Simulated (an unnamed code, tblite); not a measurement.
Cost and result up the ladder for TiMe3 (C₃H₉Ti) (13 atoms). Total charge 0; doublet. Geometry: PBE-D4/def2-SVP.

| atom | x (Å) | y (Å) | z (Å) |
| --- | --- | --- | --- |
| Ti1 | 0.011 | -0.375 | 0.241 |
| C2 | -1.746 | -0.589 | -0.839 |
| H3 | -1.565 | -0.645 | -1.934 |
| H4 | -2.476 | 0.222 | -0.627 |
| H5 | -2.193 | -1.558 | -0.506 |
| C6 | -0.014 | 1.097 | 1.702 |
| H7 | 0.868 | 1.770 | 1.643 |
| H8 | 0.022 | 0.556 | 2.680 |
| H9 | -0.944 | 1.704 | 1.673 |
| C10 | 1.760 | -0.504 | -0.866 |
| H11 | 2.471 | 0.317 | -0.629 |
| H12 | 1.570 | -0.521 | -1.961 |
| H13 | 2.235 | -1.474 | -0.577 |

The unnamed code on 4 threads of Arm Neoverse V1 on a shared host; xTB runs through tblite. Times are rough, summed over both states, and most runs start from the orbitals of an earlier one. PBE0-D4/def2-TZVP serves as the yardstick here, not as an exact answer. The other state is a singlet.

The xTB rows come from tblite. No other spin state of charge 0 was run.

Raw xTB energies of ions are shifted by several eV, and xTB has no spin-polarisation term.

```
                           level  functions  wall time
                        GFN2-xTB         30          -
                        GFN1-xTB         39          -
                PBE-D4/def2-TZVP        192      5.6 s
               PBE0-D4/def2-TZVP        192       11 s
BHLYP-D4/def2-TZVP (with forces)        192       18 s
```

Question: Estimate what each level gives for the vertical IE (eV).

Answer: 
| level | vertical IE (eV) | difference from PBE0-D4/def2-TZVP (eV) |
| --- | --- | --- |
| GFN2-xTB | 10.43 | 3.28 |
| GFN1-xTB | 12.33 | 5.18 |
| PBE-D4/def2-TZVP | 6.83 | -0.32 |
| PBE0-D4/def2-TZVP | 7.15 | 0.00 |
| BHLYP-D4/def2-TZVP (with forces) | 7.50 | 0.35 |

Wall times with 13 atoms in the input: PBE-D4/def2-TZVP single point in the unnamed code (2 runs), 1.9 to 3.8 s each on 4 threads; PBE0-D4/def2-TZVP single point in the unnamed code (2 runs), 2.6 to 8 s each on 4 threads; BHLYP-D4/def2-TZVP single point in the unnamed code (2 runs), 3.6 to 14 s each on 4 threads. They ran on Arm Neoverse V1. The machines were shared, so the times are rough. The unnamed code was a development build.
